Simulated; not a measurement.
An input meant for TiBrF3⁻ (charge -1, doublet).

```yaml
crystal:
  periodic: [false, false, false]
  atoms:
    - {symbol: Ti, position_ang: [-0.000448, 0.000951, -0.114267]}
    - {symbol: Br, position_ang: [0.008974, -0.018595, 2.217239]}
    - {symbol: F, position_ang: [1.614225, 0.009824, -0.707551]}
    - {symbol: F, position_ang: [-0.814747, 1.404282, -0.685932]}
    - {symbol: F, position_ang: [0.049552, 0.050951, -0.064267]}
basis:
  gaussian: {orbitals: cc-pVDZ}
total_charge: -1
magnetization: {spin_polarized: true, initial_magnetization: 1}
hamiltonian: {xc: {name: B97}}
scf: {omitted_lower_state_checks: [starts]}
output: {forces: true}
```

```sh
$ dft run in.yaml --threads 4 --pin off --events-out ev --progress --plain --max-ram 3916MiB
```

Shortened log:

```
Functional definition: B97
1160 factors; integrals over basis functions are off by at most 5.0e-4 eV
mean field evaluation 1: about -82612.3991 eV, gradient 1.3e2 eV
mean field evaluation 2: about -82625.2860 eV, gradient 6.8e1 eV
mean field evaluation 4: about -82630.9868 eV, gradient 9.2e0 eV
mean field evaluation 8: about -82631.1340 eV, gradient 8.8e-1 eV
mean field evaluation 16: about -82631.1347 eV, gradient 3.7e-4 eV
a density is far from that of the atoms, so the factors are made again for it
1380 factors; integrals over basis functions are off by at most 1.5e-4 eV
mean field -82631.13498364 eV, -3036.6382012540 hartree, gradient 5.6e-5 eV, S^2 0.752218; 0 other end points of the search recorded, 0 dependent functions left out
reference -82631.13501559 eV, -3036.6382024279 hartree; 43, 42 occupied and 69, 70 virtual orbitals, 1380 factors
Total energy: -82631.13501559 eV, -3036.6382024279 hartree
Atom 0 at    -0.000448     0.000951    -0.114267 Å, force -182510.097105 -182489.215803 -182528.323682 eV/Å
Atom 1 at     0.008974    -0.018595     2.217239 Å, force    -0.693462    -0.825487    -6.017729 eV/Å
Atom 2 at     1.614225     0.009824    -0.707551 Å, force     0.654593    -1.780159    -2.205390 eV/Å
Atom 3 at    -0.814747     1.404282    -0.685932 Å, force    -2.865428     0.070153    -2.398835 eV/Å
Atom 4 at     0.049552     0.050951    -0.064267 Å, force 182513.001402 182491.751296 182538.945636 eV/Å
Dipole moment:    -0.197860    -0.555480     0.325217 e Å
Checks for a lower state left out: starts
```

In this input one atom was put on top of another. Self-consistency was reached. The result belongs to that input, not to the species as meant.

The highest occupied level of an anion often lies above zero with these methods, and sets without diffuse functions describe the outer electron poorly.

Timing: the calculation behind this (5 atoms in its input) took 14 s (wall time) on 4 threads of Intel Xeon 6975P-C. The host was shared, and the program was a development build.
